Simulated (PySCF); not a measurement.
Species: C5H6N2.
Numbering: `[NH2:1][c:2]1[cH:3][cH:4][cH:5][n:6][cH:7]1` (hydrogens: H8, H9 on N1; H10 on C3; H11 on C4; H12 on C5; H13 on C7)

Structure optimised with GFN2-xTB, isolated species.

Question: What internal coordinates does the optimisation give?

Answer: 
```
        bond  length (Å)     order
       N1–C2       1.375    single
       C2–C3       1.396  aromatic
       C3–C4       1.382  aromatic
       C4–C5       1.387  aromatic
       C5–N6       1.323  aromatic
       N6–C7       1.316  aromatic
       C2–C7       1.400  aromatic
N1–H8, N1–H9       1.007    single
      C3–H10       1.082    single
      C4–H11       1.079    single
      C5–H12       1.081    single
      C7–H13       1.083    single
```

Bonds in one row agree within 0.01 Å and their mean is given. Orders are formal, as drawn. A selection of angles:
```
    angle  degrees
 C2–N1–H8    116.7
 H8–N1–H9    115.2
 N1–C2–C3    121.6
 N1–C2–C7    121.3
 C3–C2–C7    117.0
 C2–C3–C4    119.1
C2–C3–H10    119.8
C4–C3–H10    121.1
 C3–C4–C5    118.7
C3–C4–H11    120.6
C5–C4–H11    120.6
 C4–C5–N6    122.8
C4–C5–H12    121.4
N6–C5–H12    115.8
 C5–N6–C7    118.6
N6–C7–H13    116.0
 C2–C7–N6    123.8
C2–C7–H13    120.2
```

Of the pairs four or more bonds apart, H8···H13 is among the closest relative to their van der Waals radii: 2.44 Å, 102 % of the sum of Bondi's values. The 3 C–N bonds span 1.316 Å (N6–C7, aromatic) to 1.375 Å (N1–C2, drawn single), a spread of 0.059 Å. N1 (aniline-type nitrogen) has angles 116.9°, 116.7° and 115.2°, sum 348.8°, 0.22 Å off the plane of its three neighbours. The 6-membered ring C2–C3–C4–C5–N6–C7 has internal angles of 117.0° to 123.8°; it is planar, 0.00 Å rms from its mean plane, widest ring torsion 0°. The 7 heavy atoms lie in one plane (0.018 Å rms).

Point group: near Cs, missed by 0.27 Å at most; the miss may be what the optimiser left on a soft mode. GFN2-xTB frequencies: not computed here.

Cost: the PBE0/pcSseg-1 NMR shielding run behind this (13 atoms in its input) took 15 s of wall time on one thread (processor not recorded).
